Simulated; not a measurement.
All-electron atom: Cm in [Rn] 5f(5/2: 5, 7/2: 2) 7s2 7p(1/2: 1, 3/2: 0) (not the ground configuration).

Calculated with a radial shooting solver on a logarithmic mesh with Libxc functionals: Dirac Kohn-Sham, BLYP, spin-unpolarised, spherical densities, finite nucleus; Fermi nuclear charge, rms radius 5.8153 fm.

Energy parts (hartree):
total: -31340.7929
kinetic: 39263.8192
electron-nucleus: -81686.4120
Hartree: 11601.2011
exchange-correlation: -519.4012

Orbitals (lengths in bohr, moments of r in powers of bohr; <r^-3> diverges for s and p1/2):
| orbital | occ. | eigenvalue (hartree) | <r^4> | <r^2> | <r^-3> | <r> |
|---|---|---|---|---|---|---|
| 1s1/2 | 2 | -4717.631 | 1.560e-07 | 0.0002319 | - | 0.01281 |
| 2s1/2 | 2 | -895.8066 | 0.00002069 | 0.003390 | - | 0.05290 |
| 2p1/2 | 2 | -866.2381 | 0.00001164 | 0.002309 | - | 0.04254 |
| 2p3/2 | 4 | -692.0414 | 0.00002368 | 0.003468 | 41300 | 0.05333 |
| 3s1/2 | 2 | -229.3469 | 0.0007343 | 0.02196 | - | 0.1380 |
| 3p1/2 | 2 | -215.6053 | 0.0006162 | 0.01961 | - | 0.1292 |
| 3p3/2 | 4 | -175.0224 | 0.001032 | 0.02568 | 10440 | 0.1486 |
| 3d3/2 | 4 | -153.1493 | 0.0006459 | 0.01916 | 1866 | 0.1278 |
| 3d5/2 | 6 | -145.1182 | 0.0007467 | 0.02076 | 1399 | 0.1334 |
| 4s1/2 | 2 | -60.00034 | 0.01458 | 0.1009 | - | 0.2987 |
| 4p1/2 | 2 | -53.67433 | 0.01465 | 0.09998 | - | 0.2961 |
| 4p3/2 | 4 | -42.86640 | 0.02328 | 0.1265 | 2820 | 0.3337 |
| 4d3/2 | 4 | -32.78090 | 0.02380 | 0.1245 | 477.5 | 0.3287 |
| 4d5/2 | 6 | -30.82245 | 0.02697 | 0.1327 | 347.8 | 0.3397 |
| 4f5/2 | 6 | -17.54135 | 0.02669 | 0.1232 | 88.20 | 0.3250 |
| 4f7/2 | 8 | -17.01260 | 0.02833 | 0.1271 | 82.06 | 0.3304 |
| 5s1/2 | 2 | -13.70778 | 0.2488 | 0.4217 | - | 0.6141 |
| 5p1/2 | 2 | -11.16124 | 0.2922 | 0.4531 | - | 0.6351 |
| 5p3/2 | 4 | -8.46716 | 0.4693 | 0.5737 | 699.6 | 0.7149 |
| 5d3/2 | 4 | -4.72080 | 0.7551 | 0.7086 | 100.00 | 0.7899 |
| 5d5/2 | 6 | -4.31864 | 0.8689 | 0.7592 | 71.62 | 0.8176 |
| 6s1/2 | 2 | -2.10755 | 5.923 | 2.030 | - | 1.348 |
| 6p1/2 | 2 | -1.35233 | 9.539 | 2.530 | - | 1.500 |
| 6p3/2 | 4 | -0.91412 | 18.12 | 3.457 | 107.1 | 1.751 |
| 5f5/2 | 5 | -0.33295 | 7.252 | 1.806 | 9.023 | 1.212 |
| 5f7/2 | 2 | -0.28177 | 8.625 | 1.939 | 8.123 | 1.252 |
| 7s1/2 | 2 | -0.19806 | 362.6 | 15.28 | - | 3.676 |
| 7p1/2 | 1 | -0.07982 | 1226 | 27.05 | - | 4.850 |
| 7p3/2 | 0 | -0.05030 | 2715 | 39.93 | 6.938 | 5.882 |

The highest occupied level is 7p1/2 at -2.172 eV. Summed over all electrons, <r^2> = 109.3 bohr^2, which gives a Langevin (diamagnetic) susceptibility term of -86.6 x 10^-6 cm^3/mol. The electron density at the nucleus is 8.674e+06 e/bohr^3.

Time and hardware: the run behind this took 0.28 s (wall time) on one thread (processor not recorded).
